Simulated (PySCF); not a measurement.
Choosing a molecule for a target property.

Each SMILES stands for a single optimised conformer of the isolated species, non-relativistic unless stated; the electronic structure was computed with PySCF and density fitting.

Dipoles, sizes and rotational constants follow the conformer. The torsions of the flexible species, by atom-mapped SMILES:
- `[CH3:1]/[CH:2]=[CH:3]\[c:4]1[cH:5][cH:6][o:7][cH:8]1`: C2–C3–C4–C5 179°
- `[CH3:1][CH2:2][O:3][SiH2:4][F:5]`: C1–C2–O3–Si4 172°, C2–O3–Si4–F5 61°
- `[CH2:1]=[CH:2]/[CH:3]=[CH:4]/[CH:5]=[CH:6]/[O:7][SiH3:8]`: C1–C2–C3–C4 180°, C3–C4–C5–C6 180°, C5–C6–O7–Si8 180°
- `[CH2:1]=[C:2]([CH3:3])[c:4]1[cH:5][cH:6][o:7][cH:8]1`: C1–C2–C4–C5 0°
- `[CH3:1][N:2]([CH3:3])[C:4](=[S:5])[CH:6]([F:7])[F:8]`: C1–N2–C4–S5 3°, N2–C4–C6–F7 -64°
- `[CH3:1][C:2](=[O:3])[NH:4][C:5]([F:6])=[C:7]1[CH:8]=[CH:9]1`: C1–C2–N4–C5 178°, C2–N4–C5–F6 -162°
- `[CH2:1]=[CH:2]/[CH:3]=[CH:4]/[C:5](=[CH2:6])[O:7][SiH3:8]`: C1–C2–C3–C4 179°, C3–C4–C5–C6 178°, C4–C5–O7–Si8 -178°

The conformers of `OC[C@@]12C=C[C@H]3[C@@H]1[C@H]32` aren't listed.

Question: Wanted: HOMO–LUMO gap between 6.9 eV and 7.5 eV (CAM-B3LYP/def2-SVPD) and HOMO energy below -7.6 eV (CAM-B3LYP/def2-SVPD), at GFN2-xTB geometries. Which candidate meets both?
A. `Cc1cpcpc1Cl`
B. `CCO[SiH2]F`
C. `C=C(C)c1ccoc1`
D. `C=C/C=C/C=C/O[SiH3]`
E. `c1snc(n1)C#N`
F. `C/C=C\C1=COC=C1`
G. `C(O)[C@]12[C@H]3[C@@H](C=C2)[C@H]31`

Answer: A. Computed values:
```
                            species  HOMO–LUMO gap  HOMO energy
                C=C/C=C/C=C/O[SiH3]        6.80 eV     -6.91 eV
                        Cc1cpcpc1Cl        6.94 eV     -8.19 eV
                    C/C=C\C1=COC=C1        8.08 eV     -7.50 eV
                      C=C(C)c1ccoc1        8.24 eV     -7.64 eV
                       c1snc(n1)C#N        8.50 eV     -9.91 eV
C(O)[C@]12[C@H]3[C@@H](C=C2)[C@H]31        8.92 eV     -7.76 eV
                         CCO[SiH2]F       11.29 eV    -10.08 eV
```

Question: Wanted: lowest singlet excitation between 3.7 eV and 4.4 eV (TDDFT CAM-B3LYP/def2-SVPD) and smallest rotational constant below 1.2 GHz (GFN2-xTB), at GFN2-xTB geometries. Which candidate meets both?
A. `CCO[SiH2]F`
B. `N#Cc1ncsn1`
C. `Clc1c(cpcp1)C`
D. `c1cocc1/C=C\C`
E. `C(/C=C/O[SiH3])=C\C=C`
F. `CN(C)C(=S)C(F)F`

Answer: C. Computed values:
| species | lowest singlet excitation | smallest rotational constant |
| --- | --- | --- |
| CN(C)C(=S)C(F)F | 3.27 eV | 1.045 GHz |
| Clc1c(cpcp1)C | 4.12 eV | 0.679 GHz |
| C(/C=C/O[SiH3])=C\C=C | 4.71 eV | 0.409 GHz |
| N#Cc1ncsn1 | 5.20 eV | 1.340 GHz |
| c1cocc1/C=C\C | 5.44 eV | 1.109 GHz |
| CCO[SiH2]F | 8.00 eV | 1.701 GHz |

Question: Wanted: lowest triplet excitation (Tamm–Dancoff) between 3.2 eV and 3.7 eV (TDA CAM-B3LYP/def2-SVPD) and static isotropic polarisability above 78 au (CAM-B3LYP/def2-SVPD), at GFN2-xTB geometries. Which candidate meets both?
A. `CCO[SiH2]F`
B. `c1(C)c(pcpc1)Cl`
C. `N#Cc1ncsn1`
D. `C/C=C\c1ccoc1`
E. `OC[C@@]12C=C[C@H]3[C@@H]1[C@H]32`
F. `CC(=O)NC(F)=C1C=C1`
G. `C(/O[SiH3])=C\C=C\C=C`

Answer: D. Computed values:
```
                         species  lowest triplet excitation (Tamm–Dancoff)  static isotropic polarisability
           C(/O[SiH3])=C\C=C\C=C                                   2.48 eV                         129.0 au
                 c1(C)c(pcpc1)Cl                                   2.71 eV                         121.2 au
              CC(=O)NC(F)=C1C=C1                                   3.14 eV                          81.2 au
                   C/C=C\c1ccoc1                                   3.30 eV                          84.7 au
OC[C@@]12C=C[C@H]3[C@@H]1[C@H]32                                   3.62 eV                          75.1 au
                      N#Cc1ncsn1                                   3.75 eV                          67.4 au
                      CCO[SiH2]F                                   7.66 eV                          53.6 au
```

Question: Wanted: electronic spatial extent ⟨r²⟩ about the centre of nuclear charge between 900 bohr² and 1400 bohr² (CAM-B3LYP/def2-SVPD) and dipole moment above 3 D (CAM-B3LYP/def2-SVPD), at GFN2-xTB geometries. Which candidate meets both?
A. `C/C=C\c1ccoc1`
B. `CN(C)C(=S)C(F)F`
C. `N#Cc1ncsn1`
D. `C=C/C=C/C(=C)O[SiH3]`
E. `CC1=CP=CP=C1Cl`
F. `C1(=C(F)NC(=O)C)C=C1`
G. `CCO[SiH2]F`

Answer: B. Computed values:
| species | electronic spatial extent ⟨r²⟩ about the centre of nuclear charge | dipole moment |
| --- | --- | --- |
| CCO[SiH2]F | 716 bohr² | 1.87 D |
| N#Cc1ncsn1 | 795 bohr² | 5.49 D |
| C/C=C\c1ccoc1 | 1045 bohr² | 0.56 D |
| CN(C)C(=S)C(F)F | 1149 bohr² | 3.66 D |
| C1(=C(F)NC(=O)C)C=C1 | 1277 bohr² | 1.05 D |
| CC1=CP=CP=C1Cl | 1544 bohr² | 1.50 D |
| C=C/C=C/C(=C)O[SiH3] | 1777 bohr² | 0.30 D |

Timing: 10 timed runs behind this (TDDFT CAM-B3LYP/def2-SVPD; inputs of 8 to 18 atoms) took 18 s to 2.1 min of wall time each (median 71 s), on one thread of AMD EPYC or Arm Neoverse N1 (where recorded). Some hosts were shared with other jobs, which can slow a run.
